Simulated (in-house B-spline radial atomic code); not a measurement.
Cf³⁺: [Ne] 3s1 3p6 3d10 4s2 4p6 4d10 4f14 5s2 5p6 5d10 5f10 6s2 6p6 (with a hole in an inner shell)

All numbers are computed (Dirac-Kohn-Sham LDA VWN5, spherical fractional occupations; Fermi nucleus of rms radius 5.84348 fm) with a B-spline radial code for spherical atoms, not measured.

Screening seen three ways: the hydrogenic charge with the same mean radius, Z_r = [3n² - l(l+1)]/(2<r>), the one with the same energy, Z_e = n√(-2ε), and Slater's rules. Values are occupation-weighted means over j. An effective charge above Z reflects the relativistic contraction of the inner shells.

```json
{"shell": "1s", "electrons": "2", "ε (eV)": "-135200", "<r> (bohr)": "0.01241", "Z_r": "120.87", "Z_e": "99.69", "Slater": "97.70"}
{"shell": "2s", "electrons": "2", "ε (eV)": "-25995", "<r> (bohr)": "0.05117", "Z_r": "117.26", "Z_e": "87.42", "Slater": "93.85"}
{"shell": "2p", "electrons": "6", "ε (eV)": "-21664", "<r> (bohr)": "0.04837", "Z_r": "103.37", "Z_e": "79.81", "Slater": "93.85"}
{"shell": "3s", "electrons": "1", "ε (eV)": "-6764.5", "<r> (bohr)": "0.1334", "Z_r": "101.23", "Z_e": "66.89", "Slater": "87.10"}
{"shell": "3p", "electrons": "6", "ε (eV)": "-5555.1", "<r> (bohr)": "0.1378", "Z_r": "90.74", "Z_e": "60.62", "Slater": "87.10"}
{"shell": "3d", "electrons": "10", "ε (eV)": "-4389.8", "<r> (bohr)": "0.1273", "Z_r": "82.50", "Z_e": "53.89", "Slater": "77.85"}
{"shell": "4s", "electrons": "2", "ε (eV)": "-1818.8", "<r> (bohr)": "0.2871", "Z_r": "83.58", "Z_e": "46.25", "Slater": "71.10"}
{"shell": "4p", "electrons": "6", "ε (eV)": "-1415.5", "<r> (bohr)": "0.3091", "Z_r": "74.42", "Z_e": "40.80", "Slater": "71.10"}
{"shell": "4d", "electrons": "10", "ε (eV)": "-982.22", "<r> (bohr)": "0.3215", "Z_r": "65.32", "Z_e": "33.99", "Slater": "59.85"}
{"shell": "4f", "electrons": "14", "ε (eV)": "-573.71", "<r> (bohr)": "0.3103", "Z_r": "58.00", "Z_e": "25.97", "Slater": "48.45"}
{"shell": "5s", "electrons": "2", "ε (eV)": "-438.49", "<r> (bohr)": "0.5837", "Z_r": "64.24", "Z_e": "28.39", "Slater": "41.35"}
{"shell": "5p", "electrons": "6", "ε (eV)": "-306.43", "<r> (bohr)": "0.6542", "Z_r": "55.79", "Z_e": "23.73", "Slater": "41.35"}
{"shell": "5d", "electrons": "10", "ε (eV)": "-160.34", "<r> (bohr)": "0.7604", "Z_r": "45.37", "Z_e": "17.16", "Slater": "27.85"}
{"shell": "6s", "electrons": "2", "ε (eV)": "-85.164", "<r> (bohr)": "1.279", "Z_r": "42.21", "Z_e": "15.01", "Slater": "12.75"}
{"shell": "6p", "electrons": "6", "ε (eV)": "-53.424", "<r> (bohr)": "1.573", "Z_r": "33.69", "Z_e": "11.89", "Slater": "12.75"}
{"shell": "5f", "electrons": "10", "ε (eV)": "-34.554", "<r> (bohr)": "1.087", "Z_r": "28.97", "Z_e": "7.97", "Slater": "17.85"}
```

The least bound orbital is 5f7/2 at -33.73 eV, while the most diffuse is 6p3/2 (<r> = 1.653 bohr against 1.101 bohr): energy order and size order differ. The part-filled 3s shell lies below the filled 6p shell in orbital energy.

Spin-orbit splittings of the orbital energies (j = l + 1/2 above j = l - 1/2 when positive): 2p 5268 eV, 3p 1241 eV, 3d 243.1 eV, 4p 337.5 eV, 4d 61.12 eV, 4f 17.24 eV, 5p 87.39 eV, 5d 13.17 eV, 6p 14.18 eV, 5f 1.926 eV.

For the 1s electron the small component carries 14.8 % of the norm, the zero-frequency Breit interaction raises the level by 635.2 eV, self-energy by 454.9 eV, and vacuum polarisation lowers it by 125 eV.

Timing: the calculation behind this took 2.5 s (wall time) on one thread (processor not recorded).
